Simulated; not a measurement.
A set of 12 reactions (group exchange), with CCSD(T)/CBS values in kJ/mol:

| reaction | ΔE |
| --- | --- |
| `OC([SiH3])Cl` + GeH₄ → `O[CH]([SiH3])[GeH3]` + HCl | -25.0 |
| `BN(C)BC` + `C#CF` → `BC#CF` + `CBNC` | 43.1 |
| `BOC=C` + `CCOC(F)F` → `BCOC(F)F` + `C=COC` | 193.8 |
| `[OH][InH][F]` + BH₃ → `[BH2][InH][F]` + H₂O | 28.1 |
| `C[SiH2]B(N)F` + `[AlH3]` → `C[SiH2][B](N)[AlH2]` + H–F | 152.0 |
| `BSC(O)OC` + `C=C=CC` → `BC(C)=C=C` + `COC(O)S` | 74.7 |
| `[SiH3][GeH2][SiH2][GeH2][GeH3]` + `[SiH3][SiH2][GeH3]` → `[GeH3][SiH2][SiH2][SiH2][GeH2][GeH3]` + `[SiH3][GeH3]` | 11.7 |
| `N[B]([GeH3])CF` + SiH₄ → `NB([SiH3])CF` + GeH₄ | 2.1 |
| `CCCCC(C)C` + `CCC(C)C` → `CCCC(C)(C)CC` + `CC(C)C` | -6.1 |
| `CO[AsH2]` + SiH₄ → `[SiH3][AsH2]` + CH₃OH | -54.0 |
| `C[O][In]([CH3])[CH](C)C` + CH₃SH → `C[O][InH][CH3]` + `CC(C)CS` | 2.6 |
| `NCN[SiH2]N` + `B[CH2][AlH2]` → `N[SiH2]B[CH2][AlH2]` + `NCN` | 51.1 |

Gas-phase electronic energies from the program, PBE0-D4/def2-TZVP geometries. CBS: MP2 limit from def2 TZ/QZ plus the TZ coupled-cluster correction, frozen cores. This one scheme is used for every species. DFT in def2-TZVPP. B3LYP here is the variant with VWN-RPA as its local correlation; programs differ in this. Elements past krypton have def2 core potentials. For As, Ge, In outer-core shells are correlated without core-valence functions, which leaves a few kJ/mol of doubt a bond. Scalar relativity is left out up to krypton. Each species was taken in one conformer, which may not be the lowest. Close contacts that the SMILES don't draw, and that count in the energies: H···Al 1.86 Å in `N[SiH2]B[CH2][AlH2]`.

(1) Give the mean, mean absolute and largest difference (level minus CCSD(T)/CBS, kJ/mol) for: r2SCAN-D4, PBE0-D4, B3LYP-D4, ωB97X-V, ωB97M-V, B2PLYP, PBE0, HF/def2-TZVPP, MP2/def2-TZVPP, CCSD/def2-TZVPP, HF/def2-QZVPP, SCS-MP2/def2-QZVPP, MP2/CBS(def2), CCSD/CBS(def2). (Estimate.)

The largest T1 diagnostic in the set is 0.017, for `[OH][InH][F]` (customary mark 0.02).

CCSD(T)/CBS is a level of theory with its own doubt, and the functionals carry their triple-zeta basis error, so these figures describe this set and don't rank the functionals.

## Answers

(1) Computed: 
```tsv
level	mean	mean absolute	largest
r2SCAN-D4	-1.7	6.7	-14.8
PBE0-D4	-5.1	7.6	-19.5
B3LYP-D4	1.4	5.4	12.1
ωB97X-V	0.2	5.6	12.8
ωB97M-V	0.4	4.2	13.5
B2PLYP	4.1	6.4	16.6
PBE0	-3.4	7.9	-16.4
HF/def2-TZVPP	10.2	16.5	50.3
MP2/def2-TZVPP	1.7	3.2	7.0
CCSD/def2-TZVPP	1.1	3.1	9.1
HF/def2-QZVPP	10.5	17.1	51.5
SCS-MP2/def2-QZVPP	3.9	4.8	15.1
MP2/CBS(def2)	1.6	3.1	7.4
CCSD/CBS(def2)	1.0	2.2	8.1
```

Wall-clock times of runs on species here (2 to 26 atoms): PBE0-D4/def2-TZVPP single point (46 runs), 0.15 to 21 s each on 2 to 6 threads, plus one NVIDIA H100 GPU for 8 of the runs; B97M-V/def2-TZVPP single point (34 runs), 0.45 to 17 s each on 2 to 6 threads, plus one NVIDIA H100 GPU for 6 of the runs; PBE0-D4/def2-TZVP relaxation (46 runs), 0.65 to 75 s each on 2 to 6 threads, plus one NVIDIA H100 GPU for 8 of the runs; PBE0-D4/def2-TZVP vibrational analysis (28 runs), 0.8 s to 3.2 min each on 2 to 4 threads. They ran on various AMD EPYC, Arm Neoverse and Intel Xeon processors (where recorded). Some hosts and some GPUs were shared, and the program was a development build.
